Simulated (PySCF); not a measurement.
**Substituent chemical shifts**

Parent skeleton `[CH2:1]=[C:2]([CH3:3])[O:4][SiH2:5][CH2:6][F:7]`; one hydrogen on atom 1 is replaced by X. Hydrogens on one atom are averaged.

[PySCF: geometry: GFN2-xTB; σ from GIAO-PBE0/pcSseg-1; equivalent nuclei averaged; no relativistic terms; one conformer; no solvent model]

δ = σ(ref) − σ, references computed at the same level: $^{13}$C (186.93 ppm) and $^{29}$Si (349.16 ppm) and $^{1}$H (31.72 ppm) against TMS; $^{17}$O (336.08 ppm) against H2O; CFCl3 for $^{19}$F (170.95 ppm).

Parent (X = H): C1 98.5, C2 160.7, C3 21.7, O4 108.9, Si5 -36.1, C6 76.9, F7 -316.7, H(C1) 4.45, H(C3) 2.02 ppm. Effects are Δδ = δ(X) − δ(H), positive for deshielding.

Order these by the shift of C3, most shielded first.
A. X = CHO
B. X = OSiH3
C. X = CH2F

Results:

B (-8.1 ppm), C (-3.5 ppm), A (+1.7 ppm).

Unscaled 19F shifts against computed CFCl3 carry errors that often reach 10 to 50 ppm. Unscaled 17O shifts of doubly bonded oxygen tend to come out too high, by tens of ppm or more. Experimental scales use liquid or dissolved standards, which lie at an offset from isolated H2O (liquid H2O: subtract about 36 ppm).

Time and hardware: 5 timed runs behind this (PBE0/pcSseg-1 NMR shielding; inputs of 16 to 21 atoms) needed 31 to 52 s of wall time each (median 48 s), on one thread of Arm Neoverse N1 or Arm Neoverse V2. The hosts were shared with other jobs.
